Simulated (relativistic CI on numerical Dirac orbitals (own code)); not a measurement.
# What each ingredient does to the levels of Bk29+

Base calculation: Dirac-Coulomb-Breit CI, separate exchange-only KLI orbitals for each configuration, a model potential for QED, unscaled Slater integrals.

Configurations in the expansion (outside the closed core [Kr] 4d10 4f14): 5s2.5p6, 5s2.5p5.5d, 5s.5p6.5d, 5s2.5p5.5f, 5s2.5p5.5g, 5s.5p6.5f, 5s2.5p5.6s, 5s.5p6.5g, 5s2.5p5.6p, 5p6.5d2, 5p5.5d3, 5p5.5d2.5f, 5p5.5d2.5g, 5p5.5d2.6s. Double excitations out of closed p, d and f shells are left out; levels of such configurations are missing from the list, as are those of other unlisted configurations, and high levels can miss mixing partners. These lack a partner that the ground configuration has and come out too high: 5s2.5p5.6p.

Variants: (1) Breit term removed. Shifts of the energy above 5s2.5p6 1S_0, in cm⁻¹, for the lowest level and the first level of each name with at least 55 % of one term (blank where a level changes its place among those of its configuration and J or its character, or is not in the variant):

| Level | Base | Δ(1) |
| --- | --- | --- |
| 5s2.5p6 1S_0 | 0 | 0 |
| 5s2.5p5.5d 3P°_0 | 905080 | +2015 |
| 5s2.5p5.5d 3P°_1 | 932346 | +2265 |
| 5s2.5p5.5d 3F°_3 | 947364 | +2260 |
| 5s2.5p5.5d 3F°_4 | 1059560 | +4541 |
| 5s2.5p5.5d 3D°_3 | 1103745 | +4398 |
| 5s2.5p5.5d 3F°_2 | 1700977 | +10218 |
| 5s2.5p5.5f 3D_1 | 2223670 | +5860 |
| 5s2.5p5.5f 3D_2 | 2256832 | +6386 |
| 5s2.5p5.5f 3G_4 | 2291162 | +6567 |
| 5s2.5p5.5f 3F_3 | 2300449 | +6746 |
| 5s2.5p5.5f 3G_5 | 2308425 | +7631 |
| 5s2.5p5.5f 1F_3 | 2317155 | +7151 |
| 5s2.5p5.5f 3F_4 | 2344969 | +7496 |

At this charge energies of transitions that change n are usually good to better than 1 %, and those within a shell (Δn = 0) to a few per cent.

Ionisation energy from the two ground configurations alone: base 952.657 eV; Breit term removed 953.588 eV. The NIST ASD value (theoretical) is 960 eV.

LS names give the leading component of a level, which can be under half, so a name can repeat, a term be missing and a line seem to break the LS rules.

Run times: of two timed runs behind this, the shorter needed 0.84 s of wall time and the longer 1.1 s, on one thread of Intel Xeon 6975P-C (Granite Rapids). The hosts were shared, so the times are rough.
